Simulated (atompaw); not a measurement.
**PBE PAW (atompaw) dataset for sulfur (S), scalar-relativistic all-electron reference.**

atompaw 4.2.0.5 input, output lines left out:

```
S 16
GGA-PBE scalarrelativistic loggrid 1500 logderivrange -3 5 201
3 3 0 0 0 0
3 1 4
0 0 0
c
c
v
c
v
1
1.20 1.05 1.15 0.75
y
1.9
n
y
3.3
n
custom rrkj vanderbiltortho besselshape
2 0 troulliermartins
1.10
1.10
1.20
1.20
```

(1) Does the generator finish with these settings?

Answers

(1) No. atompaw 4.2.0.5 stopped with "atompaw: The overlap operator has at least one negative eigenvalue!": the overlap operator built from these waves and projectors is not positive definite.

The atompaw run behind this lasted 0.71 s of wall time on one thread (processor not recorded).
